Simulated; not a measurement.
The numbers below are computed, except where a source is named.
All-electron atom: Rf in [Rn] 5f14 6d2 7s2. Code: a radial shooting solver on a logarithmic mesh with Libxc functionals. Model: scalar-relativistic Kohn-Sham, r2SCAN, spin-unpolarised, spherical densities, finite nucleus; meta-GGA in the generalised Kohn-Sham scheme; Fermi nuclear charge, rms radius 5.95 fm (estimated from 0.836 A^(1/3) + 0.57 fm).

Normalised radial functions P(r) = r R(r), r in bohr:

```
   r/bohr * 5f (the largest magnitude, 1.05, reaches the edge; | marks zero)
 0.002029                             *
 0.003253                             *
 0.005257                             *
 0.008428                             *
  0.01362                             *
  0.02201                             *
  0.03529                             |*
  0.05703                             | *
  0.09143                             |      *
   0.1478                             |             *
   0.2369                             |             *
   0.3828                       *     |
   0.6186  *                          |
   0.9918    *                        |
    1.603                  *          |
     2.57                          *  |
    4.153                             *
    6.658                             *
    10.76                             *
```

5f: eigenvalue -17.958 eV, 1 radial node at r = 0.344 bohr, <r> = 0.940 bohr, 90 % of the charge inside 1.48 bohr.

The run behind this took 0.13 s of wall time on one thread (processor not recorded).
